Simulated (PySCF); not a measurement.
## Spin-rotation constants: `O=C=C(C#C)[C@H](C)F`, C6H5FO

Molfile (atoms numbered from 1):
```
C6H5FO
     RDKit          3D

 13 12  0  0  0  0  0  0  0  0999 V2000
    2.7017   -0.2261   -0.1771 C   0  0  0  0  0  0  0  0  0  0  0  0
    1.6111    0.2715   -0.1200 C   0  0  0  0  0  0  0  0  0  0  0  0
    0.3064    0.8117   -0.0276 C   0  0  0  0  0  0  0  0  0  0  0  0
    0.0581    1.9861   -0.5414 C   0  0  0  0  0  0  0  0  0  0  0  0
   -0.1445    3.0366   -0.9874 O   0  0  0  0  0  0  0  0  0  0  0  0
   -0.7612   -0.0385    0.6396 C   0  0  2  0  0  0  0  0  0  0  0  0
   -1.2217   -1.1731   -0.2646 C   0  0  0  0  0  0  0  0  0  0  0  0
   -1.8439    0.7506    0.9659 F   0  0  0  0  0  0  0  0  0  0  0  0
    3.6591   -0.6494   -0.2325 H   0  0  0  0  0  0  0  0  0  0  0  0
   -0.3690   -0.4274    1.5899 H   0  0  0  0  0  0  0  0  0  0  0  0
   -1.6374   -0.7706   -1.1855 H   0  0  0  0  0  0  0  0  0  0  0  0
   -1.9868   -1.7582    0.2405 H   0  0  0  0  0  0  0  0  0  0  0  0
   -0.3763   -1.8127   -0.5012 H   0  0  0  0  0  0  0  0  0  0  0  0
  1  2  3  0
  2  3  1  0
  3  4  2  0
  4  5  2  0
  3  6  1  0
  6  7  1  0
  6  8  1  0
  1  9  1  0
  6 10  1  1
  7 11  1  0
  7 12  1  0
  7 13  1  0
M  END
```

Theory: GIAO wB97X-D/pcSseg-1 magnetisability, rotational g tensor and spin-rotation constants, non-relativistic, gas phase (PySCF). Geometry: GFN2-xTB.

Problem. Give the nuclear spin-rotation constants along the inertial axes (H = +C I·J) beside the isotropic shieldings.

Solution. Rotational constants 2.2535, 1.8944, 1.1593 GHz. A star marks the isotopologue with that one atom substituted, in its own axes.
```tsv
atom	isotope	Caa (kHz)	Cbb (kHz)	Ccc (kHz)	mean (kHz)	σ (ppm)
F8	19F	1.166	0.843	0.671	0.893	382.3
H9	1H	-0.013	-0.132	-0.137	-0.094	28.8
H10	1H	-0.225	-0.074	0.006	-0.098	26.5
H11	1H	-0.265	-0.124	-0.019	-0.136	30.3
H12	1H	-0.036	-0.132	-0.127	-0.098	30.0
H13	1H	-0.077	-0.110	-0.122	-0.103	30.1
C1	13C*	0.281	0.587	0.399	0.422	89.0
C2	13C*	0.172	0.505	0.385	0.354	113.7
C3	13C*	0.425	0.301	0.168	0.298	153.8
C4	13C*	1.058	0.592	0.588	0.746	-22.6
O5	17O*	-0.475	-0.879	-0.584	-0.646	-86.6
C6	13C*	0.496	0.472	0.326	0.431	96.0
C7	13C*	0.362	0.297	0.166	0.275	160.5
```
For the geometry as given, no vibrational averaging.

Problem. How do the rotational constants and the g tensor change when H9, H10, H11, H12, H13 are replaced by deuterium?

Solution. Constants 2.0560, 1.7245, 1.0728 GHz; g -0.0118, -0.0124, -0.0091, against -0.0124, -0.0138, -0.0097 before.

Timing: the PySCF run behind this (13 atoms in its input) took 58 s on one thread of Arm Neoverse N1, with a peak memory of 0.82 GiB. The host was shared with other jobs, which can slow a run.
